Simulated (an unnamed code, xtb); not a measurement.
# Two isomers of CH4BFS

We compare a, `CSBF`, a singlet, with b, `CB(F)S`, a singlet. Both are isolated molecules in the gas phase, relaxed with PBE0-D3(BJ)/def2-SVP; the shapes shown needn't be the lowest conformers.

a (Å):

```yaml
atoms:
  - { symbol: C, position_ang: [1.4461, -0.7005, -1.3551] }
  - { symbol: B, position_ang: [-0.5943, 0.1570, 0.4082] }
  - { symbol: F, position_ang: [0.4101, 0.7788, 1.0144] }
  - { symbol: S, position_ang: [-0.3424, -0.8304, -1.0541] }
  - { symbol: H, position_ang: [1.6101, -0.2625, -2.3484] }
  - { symbol: H, position_ang: [1.9175, -0.0694, -0.5915] }
  - { symbol: H, position_ang: [1.8869, -1.7056, -1.3266] }
  - { symbol: H, position_ang: [-1.7131, 0.2543, 0.8482] }
```

b (Å):

```xyz
8

C    -1.5613    0.3556   -2.4371
B    -0.8083   -0.6879   -1.5524
F    -1.4775   -1.7097   -1.0174
S     0.9631   -0.5508   -1.2276
H    -0.9212    1.1569   -2.8296
H    -2.3779    0.8110   -1.8521
H    -2.0399   -0.1611   -3.2859
H     1.0604   -1.6556   -0.4557
```

Q: Which of the two would you expect CCSD(T)/def2-TZVP electronic energies to favour?

A: Structure b; the calculation gives E(b) − E(a) = −0.621 eV.

How the difference moves with the method:

```
               level              geometry  E(b) − E(a) (eV)  departure from the last row (eV)  job, with rough time for the two
            GFN2-xTB              GFN2-xTB              −0.037                            +0.584                      optimisation
           HF/STO-3G              GFN2-xTB              −0.352                            +0.269               single point, 0.2 s
  r2SCAN-D4/def2-SVP              GFN2-xTB              −0.735                            −0.113               single point, 2.7 s
PBE0-D3(BJ)/def2-SVP  PBE0-D3(BJ)/def2-SVP              −0.722                            −0.101                optimisation, 39 s
        HF/def2-TZVP  PBE0-D3(BJ)/def2-SVP              −0.643                            −0.021           part of the CCSD(T) run
       MP2/def2-TZVP  PBE0-D3(BJ)/def2-SVP              −0.619                            +0.002           part of the CCSD(T) run
   CCSD(T)/def2-TZVP  PBE0-D3(BJ)/def2-SVP              −0.621                                                  single point, 59 s
```

As drawn, b has 1 C–B, 1 S–H in place of 1 C–S, 1 B–H.

The levels shown agree on the order. The largest departure from CCSD(T)/def2-TZVP is that of GFN2-xTB, 0.584 eV.

With harmonic frequencies from PBE0-D3(BJ)/def2-SVP (ideal gas, rigid rotor, one conformer each, 298.15 K, 1 atm): on the last row, ΔE + ΔZPE = −0.659, ΔH = −0.658, ΔG = −0.646 eV.

The correlated steps freeze 8 core orbitals. Run with the unnamed code, xtb 6.7.1; the last row on 2 threads of Arm Neoverse V1 on a shared host.
